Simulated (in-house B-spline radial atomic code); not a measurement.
Whole-atom quantities along the 116-electron series, configuration [Rn] 5f14 6d10 7s2 7p4. Breit and QED terms are first order and not part of the total energy; the density at the nucleus is averaged over the nuclear charge. Computed with an all-electron radial atomic-structure program (B-spline basis): Dirac-Hartree-Fock, average of the configuration, finite nuclei.

For ions that NIST doesn't list, the configuration is carried over from the isoelectronic series.

```json
{"ion": "Lv", "Z": "116", "E/Z² (Eh)": "-3.8798", "Σ<r²> (bohr²)": "97.933", "n(0)/Z³ (bohr⁻³)": "26.44", "Lamb diamagnetic shielding (ppm)": "22605", "repulsion over attraction": "0.11935", "Breit energy (eV)": "2425.61", "vacuum polarisation (eV)": "-1037.09", "Dirac less non-relativistic energy (Eh)": "-7719.29"}
{"ion": "Ts+", "Z": "117", "E/Z² (Eh)": "-3.9077", "Σ<r²> (bohr²)": "83.388", "n(0)/Z³ (bohr⁻³)": "28.218", "Lamb diamagnetic shielding (ppm)": "23094.4", "repulsion over attraction": "0.11796", "Breit energy (eV)": "2514.69", "vacuum polarisation (eV)": "-1111.73", "Dirac less non-relativistic energy (Eh)": "-8091.76"}
{"ion": "Og2+", "Z": "118", "E/Z² (Eh)": "-3.936", "Σ<r²> (bohr²)": "74.2", "n(0)/Z³ (bohr⁻³)": "30.138", "Lamb diamagnetic shielding (ppm)": "23599.9", "repulsion over attraction": "0.11652", "Breit energy (eV)": "2607.17", "vacuum polarisation (eV)": "-1192.36", "Dirac less non-relativistic energy (Eh)": "-8481.96"}
```

Timing: 6 timed runs behind this needed 0.13 to 2.6 s of wall time each (median 1.2 s), on one thread (processor not recorded).
